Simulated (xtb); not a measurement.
xtb input:

```bash
xtb mol.xyz --gfn 1 --sp --chrg -1 --uhf 0
```
mol.xyz:
```
7

C      2.01962942     0.03654930    -0.25219718
C      0.84107937    -0.24744500     0.00776197
C     -0.56243470    -0.49639828     0.27901808
O     -1.41500704     0.62914212    -0.10445646
H     -0.75143795    -0.68065096     1.34701849
H     -0.94041737    -1.37362502    -0.26678270
H     -0.77773291     1.26490288    -0.45208132
```

**Question.** What final total energy does it print?

**Answer.** -12.72413 Eh (GFN1-xTB).
